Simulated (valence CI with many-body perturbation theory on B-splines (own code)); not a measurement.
Values are calculated unless marked as measured or tabulated.
**Level structure of Bh74+**

Level of theory: relativistic CI+MBPT: five valence electrons over a frozen Dirac-Fock core [Ar] 3d10, radial functions for each j: 9 s, 9 p, 8 d, 6 f, 3 g, 1 h, with the one-electron correlation potential Σ1 (screened to all orders), the two-electron term Σ2, the three-electron term Σ3, Breit, model QED; selected single and double excitations, second order for the rest, scaled by the run's own slope (own B-spline code, finite nucleus).

The last digits are not significant, and no measured levels were compared; by estimate large intervals hold to a few tenths of a per cent, small ones and those within an open d or f shell to about a per cent. Among the levels kept, up to 700 cm⁻¹ of a level comes from second order outside the variational space, and about a tenth of that is noise between levels of different J, which matters for small intervals.

Levels 1 to 33 of 33, with energies above the lowest level, (4s^2 4p1/2^2 4p3/2) J=3/2. "Leading %" is the weight of the configuration and term that name the level; weights of strongly mixed levels are sums over their largest components and can fall short, so below about 35 % the name and the second component can differ from the true leading terms, or belong to a minority configuration. In the jj column 3d3/2^4 stands for four electrons in 3d with j = 3/2.

```tsv
No.	Configuration	Term	J	E (eV)	Leading %	Leading jj	g	Second component
1	4s2.4p3	2P°	3/2	0.0	49	4s^2 4p1/2^2 4p3/2 (100 %)	1.328	28 % 4s2.4p3 2D°
2	4s2.4p2.4d	2D	3/2	278.6	43	4s^2 4p1/2^2 4d3/2 (100 %)	0.782	32 % 4s2.4p2.4d 4F
3	4s2.4p2.4d	2D	5/2	427.2	36	4s^2 4p1/2^2 4d5/2 (100 %)	1.191	18 % 4s2.4p2.4d 4D
4	4s2.4p3	4S°	3/2	713.7	55	4s^2 4p1/2 4p3/2^2 (100 %)	1.456	44 % 4s2.4p3 2D°
5	4s2.4p3	2D°	5/2	718.7	68	4s^2 4p1/2 4p3/2^2 (68 %)	1.080	10 % 4s2.4p2.4f 2F°
6	4s2.4p3	2D°	5/2	729.4	32	4s^2 4p1/2^2 4f5/2 (68 %)	0.950	22 % 4s2.4p2.4f 2F°
7	4s2.4p3	2P°	1/2	733.8	100	4s^2 4p1/2 4p3/2^2 (100 %)	0.646	
8	4s2.4p2.4f	2F°	7/2	773.3	38	4s^2 4p1/2^2 4f7/2 (100 %)	1.133	17 % 4s2.4p2.4f 4F°
9	4s.4p4	4P	5/2	911.8	67	4s 4p1/2^2 4p3/2^2 (97 %)	1.455	31 % 4s.4p4 2D
10	4s.4p4	2S	1/2	937.6	62	4s 4p1/2^2 4p3/2^2 (94 %)	2.005	23 % 4s.4p4 4P
11	4s.4p4	2P	3/2	939.2	47	4s 4p1/2^2 4p3/2^2 (89 %)	1.177	31 % 4s.4p4 2D
12	4s2.4p2.4d	4F	5/2	989.9	46	4s^2 4p1/2 4p3/2 4d3/2 (99 %)	0.958	44 % 4s2.4p2.4d 2F
13	4s2.4p2.4d	4F	3/2	991.7	40	4s^2 4p1/2 4p3/2 4d3/2 (98 %)	0.887	26 % 4s2.4p2.4d 4D
14	4s2.4p2.4d	4D	1/2	991.7	80	4s^2 4p1/2 4p3/2 4d3/2 (99 %)	0.191	13 % 4s2.4p2.4d 2P
15	4s2.4p2.4d	2G	7/2	999.1	57	4s^2 4p1/2 4p3/2 4d3/2 (99 %)	1.007	25 % 4s2.4p2.4d 2F
16	4s2.4p2.4d	2D	5/2	1024.4	38	4s^2 4p1/2 4p3/2 4d3/2 (98 %)	1.136	24 % 4s2.4p2.4d 2F
17	4s2.4p2.4d	2D	3/2	1028.8	36	4s^2 4p1/2 4p3/2 4d3/2 (91 %)	1.184	26 % 4s2.4p2.4d 2P
18	4s2.4p2.4d	2P	1/2	1029.9	39	4s^2 4p1/2 4p3/2 4d3/2 (95 %)	1.670	32 % 4s2.4p2.4d 4P
19	4s2.4p2.4d	4D	7/2	1125.2	49	4s^2 4p1/2 4p3/2 4d5/2 (100 %)	1.303	36 % 4s2.4p2.4d 4F
20	4s2.4p2.4d	2G	9/2	1135.1	65	4s^2 4p1/2 4p3/2 4d5/2 (100 %)	1.175	34 % 4s2.4p2.4d 4F
21	4s2.4p2.4d	2P	3/2	1137.6	48	4s^2 4p1/2 4p3/2 4d5/2 (99 %)	1.319	23 % 4s2.4p2.4d 4P
22	4s2.4p2.4d	2F	5/2	1140.8	39	4s^2 4p1/2 4p3/2 4d5/2 (99 %)	1.102	26 % 4s2.4p2.4d 2D
23	4s2.4p2.4d	4P	5/2	1155.6	42	4s^2 4p1/2 4p3/2 4d5/2 (98 %)	1.294	37 % 4s2.4p2.4d 2D
24	4s2.4p2.4d	2F	7/2	1158.9	68	4s^2 4p1/2 4p3/2 4d5/2 (99 %)	1.134	17 % 4s2.4p2.4d 4F
25	4s2.4p2.4d	2D	3/2	1163.2	60	4s^2 4p1/2 4p3/2 4d5/2 (99 %)	0.936	23 % 4s2.4p2.4d 2P
26	4s2.4p2.4d	2P	1/2	1165.1	55	4s^2 4p1/2 4p3/2 4d5/2 (98 %)	1.217	38 % 4s2.4p2.4d 2S
27	4s.4p3.4d	4D°	5/2	1187.1	29	4s 4p1/2^2 4p3/2 4d3/2 (98 %)	1.236	16 % 4s.4p3.4d 6D°
28	4s.4p3.4d	4D°	3/2	1187.9	29	4s 4p1/2^2 4p3/2 4d3/2 (98 %)	1.239	19 % 4s.4p3.4d 6D°
29	4s.4p3.4d	4P°	1/2	1188.6	48	4s 4p1/2^2 4p3/2 4d3/2 (99 %)	2.272	24 % 4s.4p3.4d 6D°
30	4s.4p3.4d	2F°	7/2	1196.5	26	4s 4p1/2^2 4p3/2 4d3/2 (98 %)	1.212	22 % 4s.4p3.4d 4F°
31	4s.4p3.4d	2D°	3/2	1211.8	34	4s 4p1/2^2 4p3/2 4d3/2 (93 %)	1.005	14 % 4s.4p3.4d 4D°
32	4s.4p3.4d	2F°	5/2	1219.3	36	4s 4p1/2^2 4p3/2 4d3/2 (96 %)	0.924	20 % 4s.4p3.4d 4G°
33	4s.4p3.4d	4D°	1/2	1220.7	44	4s 4p1/2^2 4p3/2 4d3/2 (95 %)	0.540	30 % 4s.4p3.4d 2P°
```

The ionisation energy to 4s2.4p2 3P_0 of the next ion comes out as 5828.5 eV (NIST: 5830 ± 90 eV (theoretical)). All 33 levels together are meant to be complete up to 1260.3 eV.

Time and hardware: the calculation behind this took 57 s (wall time) on one thread of Arm Neoverse V2. The host was shared, so the time is rough.
